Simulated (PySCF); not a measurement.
Configurations of CmH

Unrestricted PBE0; PySCF, spin-free X2C with a Gaussian nucleus, basis sets Cm ANO-RCC-VDZP, H ANO-RCC-VDZP. The search starts from ions with several 5f fillings and holds each by maximum overlap.

The lowest solution has 2Ms+1 = 8, about 7.1 5f electrons, near 1.97 Å.

The lowest solution of each spin and filling, followed along the bond (rough minima from three points):

```
2Ms+1  5f population  ⟨S²⟩ at the start  R at minimum (Å)  Te (eV)
    8           7.11              15.77              1.97     0.00
   10           7.02              24.76              2.02     0.53
    6           7.68               9.77              2.03     1.61
```

Solutions at the starting distance of 1.830 Å, counted from the lowest; the search is not exhaustive:

```tsv
2Ms+1	5f population	E (eV)	⟨S²⟩	⟨Lz²⟩	μ (D)
8	7.11	0.00	15.77	0.0	-1.70
10	7.02	0.61	24.76	4.0	-2.93
10	7.03	0.84	24.76	1.0	-2.17
8	7.05	1.41	16.72	1.1	-2.34
8	7.06	1.48	16.70	4.0	-2.05
8	7.93	1.61	15.84	4.0	-2.90
8	7.99	1.66	15.76	9.0	-2.80
6	7.68	1.67	9.77	0.0	-2.10
6	7.51	1.73	10.27	4.0	-2.41
8	7.81	1.79	15.84	0.0	-2.73
6	7.89	1.81	9.70	3.8	-2.32
6	7.90	1.88	9.78	4.0	-2.57
```

Partly filled real f orbitals mix terms, so no term symbols are given. A population far from a whole number shows f orbitals mixing with d and ligand orbitals, not a clean configuration. A positive dipole means Cm(−)H(+).

Spin–orbit coupling is left out, which matters for elements this heavy, above all for dissociation energies. Counting both spins, an empty level lies below a filled one in some of these solutions, because spin and occupation are held. With d or f electrons several states lie close, and the lowest PBE0 determinant need not be the measured ground state.

Time and hardware: a run of the PySCF calculation behind this (2 atoms in its input) took 6.6 min of wall time on 2 threads of Arm Neoverse V1. The host was shared with other jobs.
